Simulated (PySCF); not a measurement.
Members of one series of related molecules.

All values: PBE0/pcSseg-1 (PySCF) at GFN2-xTB geometries, gas phase, one conformer each.

Problem. Rank by the lowest Hirshfeld charge on any atom, lowest value first.
A. `F[SiH2][SiH2]N(C[SiH3])C1CC1`
B. `F[SiH2]N(CC)C1CC1`
C. `F[SiH2]N([SiH2]C[SiH3])C1CC1`
D. `[SiH3]CN([SiH2]Cl)C1CC1`

Solution. C (-0.263 e), A (-0.220 e), B (-0.198 e), D (-0.174 e).

Problem. Rank by HOMO energy, lowest first.
A. `CN([SiH2]F)C1CC1`
B. `F[SiH2]N(C[SiH3])C1=CC1`
C. `CCN([SiH2]F)C1CC1`
D. `C([SiH3])CN(C1CC1)[SiH2]F`
E. `F[SiH2]CN(C[SiH3])C1CC1`

Solution. D (-6.91 eV), C (-6.67 eV), A (-6.43 eV), E (-6.17 eV), B (-5.90 eV).

Problem. Rank by the lowest IAO charge on any atom, highest value first.
A. `Cl[SiH2]N(C[SiH3])C1CC1`
B. `F[SiH2]N([SiH2]C[SiH3])C1CC1`
C. `F[SiH2]N([SiH2][SiH3])C1CC1`
D. `F[SiH2]N(C[SiH3])C1=CC1`

Solution. A (-0.511 e), D (-0.539 e), C (-0.792 e), B (-0.841 e).

All values together:

```csv
SMILES,change,formula,μ (D),HOMO (eV),LUMO (eV),lowest IAO charge (e),highest IAO charge (e),lowest Hirshfeld charge (e),highest Hirshfeld charge (e)
F[SiH2]N(C[SiH3])C1CC1,parent,C4H12FNSi2,2.17,-6.21,0.31,-0.540 (F),+1.186 (Si),-0.199 (F),+0.439 (Si)
[SiH3]CN([SiH2]Cl)C1CC1,F replaced by Cl,C4H12ClNSi2,2.14,-6.24,0.42,-0.511 (N),+0.913 (Si),-0.174 (N),+0.362 (Si)
F[SiH2]N(C[SiH3])C1=CC1,C-C bond made double,C4H10FNSi2,0.27,-5.90,0.07,-0.539 (F),+1.218 (Si),-0.196 (F),+0.473 (Si)
C[C@H]([SiH3])N([SiH2]F)C1CC1,H on C replaced by CH3,C5H14FNSi2,2.58,-6.27,0.27,-0.535 (F),+1.170 (Si),-0.179 (F),+0.434 (Si)
F[SiH2]CN(C[SiH3])C1CC1,CH2 inserted into a Si-N bond,C5H14FNSi2,2.15,-6.17,0.29,-0.546 (F),+1.036 (Si),-0.207 (F),+0.416 (Si)
F[SiH2]N([SiH2][SiH3])C1CC1,C replaced by Si,C3H12FNSi3,2.36,-6.89,-0.16,-0.792 (N),+1.194 (Si),-0.265 (N),+0.439 (Si)
CN([SiH2]F)C1CC1,terminal Si group replaced by H,C4H10FNSi,2.23,-6.43,0.52,-0.542 (F),+1.187 (Si),-0.203 (F),+0.440 (Si)
F[SiH2]N(CC[SiH3])C1CC1,CH2 inserted into a N-C bond,C5H14FNSi2,2.08,-6.91,0.77,-0.553 (F),+1.143 (Si),-0.221 (F),+0.431 (Si)
F[SiH2]N([SiH2]C[SiH3])C1CC1,SiH2 inserted into a N-C bond,C4H14FNSi3,1.59,-6.56,0.18,-0.841 (C),+1.204 (Si),-0.263 (N),+0.447 (Si)
CCN([SiH2]F)C1CC1,Si replaced by C,C5H12FNSi,2.22,-6.67,0.61,-0.541 (F),+1.184 (Si),-0.198 (F),+0.441 (Si)
F[Si@H]1[SiH2]CN1C1CC1,ring closed by a new Si-Si bond,C4H10FNSi2,2.02,-6.49,-0.22,-0.541 (F),+0.998 (Si),-0.219 (F),+0.357 (Si)
F[SiH2][SiH2]N(C[SiH3])C1CC1,SiH2 inserted into a F-Si bond,C4H14FNSi3,2.83,-6.38,-0.75,-0.550 (F),+0.799 (Si),-0.220 (F),+0.331 (Si)
```

Conformers: `[F:1][SiH2:2][N:3]([CH2:4][SiH3:5])[CH:6]1[CH2:7][CH2:8]1` with F1–Si2–N3–C4 22°, Si2–N3–C4–Si5 94°, Si2–N3–C6–C7 -70°; `[SiH3:1][CH2:2][N:3]([SiH2:4][Cl:5])[CH:6]1[CH2:7][CH2:8]1` with Si1–C2–N3–Si4 -94°, C2–N3–Si4–Cl5 -22°, C2–N3–C6–C7 -165°; `[F:1][SiH2:2][N:3]([CH2:4][SiH3:5])[C:6]1=[CH:7][CH2:8]1` with F1–Si2–N3–C4 23°, Si2–N3–C4–Si5 89°, Si2–N3–C6–C7 4°; `[CH3:1][C@H:2]([SiH3:3])[N:4]([SiH2:5][F:6])[CH:7]1[CH2:8][CH2:9]1` with C1–C2–N4–Si5 65°, C2–N4–Si5–F6 23°, C2–N4–C7–C8 90°; `[F:1][SiH2:2][CH2:3][N:4]([CH2:5][SiH3:6])[CH:7]1[CH2:8][CH2:9]1` with F1–Si2–C3–N4 89°, Si2–C3–N4–C5 -55°, C3–N4–C5–Si6 -67°, C3–N4–C7–C8 149°; `[F:1][SiH2:2][N:3]([SiH2:4][SiH3:5])[CH:6]1[CH2:7][CH2:8]1` with F1–Si2–N3–Si4 -16°, Si2–N3–Si4–Si5 -67°, Si2–N3–C6–C7 110°; `[CH3:1][N:2]([SiH2:3][F:4])[CH:5]1[CH2:6][CH2:7]1` with C1–N2–Si3–F4 -27°, C1–N2–C5–C6 -156°; `[F:1][SiH2:2][N:3]([CH2:4][CH2:5][SiH3:6])[CH:7]1[CH2:8][CH2:9]1` with F1–Si2–N3–C4 -71°, Si2–N3–C4–C5 83°, N3–C4–C5–Si6 -176°, Si2–N3–C7–C8 58°; `[F:1][SiH2:2][N:3]([SiH2:4][CH2:5][SiH3:6])[CH:7]1[CH2:8][CH2:9]1` with F1–Si2–N3–Si4 -7°, Si2–N3–Si4–C5 -62°, N3–Si4–C5–Si6 -55°, Si2–N3–C7–C8 142°; `[CH3:1][CH2:2][N:3]([SiH2:4][F:5])[CH:6]1[CH2:7][CH2:8]1` with C1–C2–N3–Si4 -78°, C2–N3–Si4–F5 -162°, C2–N3–C6–C7 72°; `[F:1][Si@H:2]1[SiH2:3][CH2:4][N:5]1[CH:6]1[CH2:7][CH2:8]1` with C4–N5–C6–C7 -168°, F1–Si2–Si3–C4 112°, Si2–Si3–C4–N5 -7°, Si3–C4–N5–C6 176°, N5–C6–C7–C8 110°; `[F:1][SiH2:2][SiH2:3][N:4]([CH2:5][SiH3:6])[CH:7]1[CH2:8][CH2:9]1` with F1–Si2–Si3–N4 153°, Si2–Si3–N4–C5 -158°, Si3–N4–C5–Si6 135°, Si3–N4–C7–C8 104°.

Problem. Give the shifts from the parent, `F[SiH2]N(C[SiH3])C1CC1`.

Solution. 
```tsv
SMILES	change in μ (D)	change in HOMO (eV)	change in LUMO (eV)
[SiH3]CN([SiH2]Cl)C1CC1	-0.03	-0.03	+0.11
F[SiH2]N(C[SiH3])C1=CC1	-1.90	+0.31	-0.24
C[C@H]([SiH3])N([SiH2]F)C1CC1	+0.41	-0.06	-0.04
F[SiH2]CN(C[SiH3])C1CC1	-0.02	+0.04	-0.02
F[SiH2]N([SiH2][SiH3])C1CC1	+0.19	-0.68	-0.47
CN([SiH2]F)C1CC1	+0.06	-0.22	+0.21
F[SiH2]N(CC[SiH3])C1CC1	-0.09	-0.70	+0.46
F[SiH2]N([SiH2]C[SiH3])C1CC1	-0.58	-0.35	-0.13
CCN([SiH2]F)C1CC1	+0.05	-0.46	+0.30
F[Si@H]1[SiH2]CN1C1CC1	-0.15	-0.28	-0.53
F[SiH2][SiH2]N(C[SiH3])C1CC1	+0.66	-0.17	-1.06
```

Time and hardware: 12 timed runs behind this (PBE0/pcSseg-1 NMR shielding; inputs of 17 to 23 atoms) needed 25 s to 2.2 min of wall time each (median 78 s), on one thread of Arm Neoverse N1 or Arm Neoverse V1. The hosts were shared with other jobs, which can slow a run.
